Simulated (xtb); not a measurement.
ClSr (SMILES [Cl][Sr+]), charge +1, singlet, at a GFN2-xTB geometry (such geometries of metal compounds can be far from the true shape).

xtb was given this input:
```
$ xtb mol.xyz --gfn 1 --chrg 1 --json

# file mol.xyz
2

Sr    -0.00000000    -0.00000000    -0.76811428
Cl     0.00000000     0.00000000     1.71696133
```

Q: What does this run give for the partial charges in atom order, HOMO-LUMO gap?

A: 
| Quantity | Result |
|---|---|
| partial charges in atom order | Sr1 1.14, Cl2 -0.14 |
| HOMO-LUMO gap | 2.73 eV |
